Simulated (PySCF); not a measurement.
Compound: ZrCp2Cl2, C₁₀H₁₀Cl₂Zr (singlet state).
Cartesian coordinates in Å at the PBE0-D3(BJ)/def2-SVP level; atoms count from 1:
```
atom  x, y, z in Å
Zr1    0.684   -0.003    0.001
C2    -1.335    0.221    1.475
C3    -0.419    1.207    1.901
C4     0.701    0.545    2.472
C5     0.480   -0.842    2.385
C6    -0.768   -1.051    1.743
H7    -2.308    0.404    1.020
H8    -0.545    2.285    1.811
H9     1.591    1.030    2.868
H10    1.170   -1.621    2.702
H11   -1.221   -2.018    1.527
C12   -1.185   -0.634   -1.533
C13   -0.024   -1.189   -2.111
C14    0.818   -0.124   -2.518
C15    0.160    1.091   -2.220
C16   -1.068    0.784   -1.593
H17   -2.029   -1.193   -1.131
H18    0.208   -2.250   -2.193
H19    1.809   -0.225   -2.959
H20    0.556    2.089   -2.396
H21   -1.807    1.506   -1.250
Cl22   2.266    1.821   -0.002
Cl23   2.263   -1.832   -0.002
```

Theory: PBE0-D3(BJ)/def2-SVP geometry optimisation, gas phase, def2 core potentials past Kr in PySCF 2.14.0.

Task: Which atoms are bound to Zr1, and at what distances?

Result: 12 atoms: Cl22 2.415 Å, Cl23 2.415 Å, C16 2.496 Å, C6 2.498 Å, C12 2.498 Å, C3 2.508 Å, C2 2.510 Å, C13 2.523 Å, C14 2.525 Å, C15 2.530 Å, C4 2.532 Å, C5 2.536 Å. The nearest atom not counted as bound is H11, at 3.16 Å (others tie with it).

Task: List the angles at Zr1, the widest 15.

Result: 
```csv
angle,degrees,distance of the outer atoms (Å)
C4–Zr1–C14,169.7,5.04
C5–Zr1–C15,162.1,5.00
C5–Zr1–C14,157.9,4.97
C4–Zr1–C13,157.0,4.95
C3–Zr1–C14,143.3,4.78
C4–Zr1–C15,139.9,4.75
C3–Zr1–C13,137.5,4.69
C6–Zr1–C14,134.9,4.64
C6–Zr1–Cl22,134.3,4.53
C16–Zr1–Cl23,134.2,4.52
C12–Zr1–Cl22,132.8,4.50
C6–Zr1–C15,132.3,4.60
C4–Zr1–C12,131.2,4.58
C3–Zr1–Cl23,130.8,4.48
C5–Zr1–C16,130.4,4.57
```

Task: Describe the arrangement about Zr1 in numbers.

Result: Angles from 32.3° to 169.7°. Some of the bound atoms are bonded to each other. The Zr–C distances aren't all alike: 2.496 to 2.536 Å.

Task: What are the other bond lengths?

Result: C2–C3 and 4 like bonds 1.411 Å; C2–C6 and 4 like bonds 1.420 Å. (A selection.)

Task: Give some angles away from the centre.

Result: Zr1–C2–C3 73.6°, C3–C2–C6 108.0°, Zr1–C3–C4 74.5°, Zr1–C5–C6 72.2°.

Task: What are the rotational constants (commonest isotopes, rigid rotor)?

Result: A = 693.3, B = 570.2, C = 548.3 MHz: an asymmetric top.

Point group: C1 (no symmetry element, even within 0.4 Å). Charge 0, singlet. Stationary, but not proved a minimum.

Timing: the PBE0-D3(BJ)/def2-SVP geometry optimisation behind this (23 atoms in its input) took 12 min (wall time) on 2 threads of Arm Neoverse V1, with a peak memory of 1.7 GiB. The host was shared with other jobs, which can slow a run.
